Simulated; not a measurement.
A nudged elastic band was laid between two geometries of CH9GaN2Si (14 atoms, charge 0, multiplicity 1).

Method: RKS PBE0-D4/def2-SVP.

```json
{
  "movable images": "7",
  "climbing image": "yes",
  "spring": "5.0 eV/Å²",
  "optimiser": "quadratic models (default)",
  "start path": "through a guess of the saddle point",
  "force threshold": "0.03 eV/Å",
  "iteration limit": "38",
  "end points": "relaxed"
}
```

First end point:

```xyz
14
Properties=species:S:1:pos:R:3
C -1.616 1.295 1.507
N -0.177 1.322 1.484
Ga 0.964 0.400 0.413
N 0.199 -0.731 -0.816
Si 1.002 -1.742 -1.972
H -2.070 2.279 1.284
H -2.026 0.959 2.479
H -2.001 0.595 0.748
H 0.221 1.953 2.169
H 2.503 0.558 0.532
H -0.817 -0.765 -0.823
H 0.677 -3.196 -1.797
H 2.473 -1.556 -1.787
H 0.655 -1.398 -3.391
```

Last end point:

```xyz
14
Properties=species:S:1:pos:R:3
C -1.615 1.257 1.536
N -0.176 1.248 1.547
Ga 0.965 0.353 0.455
N 0.199 -0.684 -0.854
Si 1.000 -1.665 -2.037
H -1.999 0.610 0.732
H -2.040 2.264 1.358
H -2.056 0.880 2.479
H 0.223 1.829 2.275
H 2.505 0.458 0.618
H -0.817 -0.684 -0.888
H 0.630 -3.115 -1.938
H 2.471 -1.534 -1.808
H 0.698 -1.245 -3.446
```

Problem. Which bonds break or form, and what moves?

Solution. No bond is made or broken. The dihedral H7–C1–N2–Ga3 goes from 119 to -119°. The two ends are copies of one structure, up to a mirror image or an exchange of like atoms.

Problem. What energy profile does the band end with?

Solution. The run converged. The highest image is number 4 of 0 to 8, 1.1 kcal/mol above the ends, which have the same energy within 2 meV. A vibrational analysis at the climbing image gives one clearly imaginary mode, 180i cm⁻¹: a first-order saddle point.

```
image  path coordinate (Å)  energy (kcal/mol)  dihedral H7–C1–N2–Ga3 (°)
    0                 0.00                0.0                        119
    1                 0.46                0.1                        134
    2                 0.91                0.4                        150
    3                 1.37                0.9                        166
    4                 1.82                1.1                        180
    5                 2.29                0.8                       -165
    6                 2.76                0.4                       -149
    7                 3.23                0.1                       -133
    8                 3.70                0.0                       -119
```

Problem. What is the geometry of the highest image?

Solution. 
```xyz
14
Properties=species:S:1:pos:R:3
C -1.641 1.198 1.464
N -0.201 1.242 1.558
Ga 0.992 0.373 0.499
N 0.233 -0.667 -0.812
Si 1.026 -1.630 -2.015
H -2.022 1.569 0.494
H -2.106 1.826 2.240
H -2.051 0.180 1.602
H 0.145 1.832 2.303
H 2.529 0.491 0.680
H -0.783 -0.672 -0.833
H 0.684 -3.088 -1.917
H 2.499 -1.472 -1.819
H 0.684 -1.210 -3.414
```

Problem. What are the harmonic wavenumbers there?

Solution. 180i, 68, 74, 89, 162, 172, 305, 316, 429, 509, 529, 598, 650, 716, 764, 915, 930, 955, 996, 1093, 1141, 1144, 1184, 1365, 1449, 1462, 1495, 2042, 2190, 2204, 2233, 3002, 3058, 3127, 3613, 3667 cm⁻¹.

The band took 37 iterations and of the order of 50 core-minutes.

Time of the run: 23 min on 2 threads of Arm Neoverse V1 (shared host), peak memory 0.42 GiB.
